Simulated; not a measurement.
All values below come from PBE-D3(BJ)/def2-SVP. Isolated molecules, 0 K electronic values unless said otherwise.

Reference species: Ge29H36 nanodot (neutral, multiplicity 1).

```json
{
 "dipole_moment": "0.00 D",
 "LUMO": "-2.03 eV",
 "vertical ionisation energy (Delta-SCF)": "7.20 eV",
 "HOMO": "-5.91 eV"
}
```

After one change: the dipole moment increases by 1.97 D; the LUMO decreases by 0.32 eV; the vertical ionisation energy (Delta-SCF) goes up by 0.04 eV; the HOMO hardly moves.

Task: What was changed between the two runs? The new species is one of these.
(A) Ge29H32(Cl)4 nanodot, groups spread as far apart as possible
(B) Ge29H30(Cl)6 nanodot, groups spread as far apart as possible
(C) Ge29H35(Cl)1 nanodot, groups spread as far apart as possible

Result: C, Ge29H35(Cl)1 nanodot, groups spread as far apart as possible
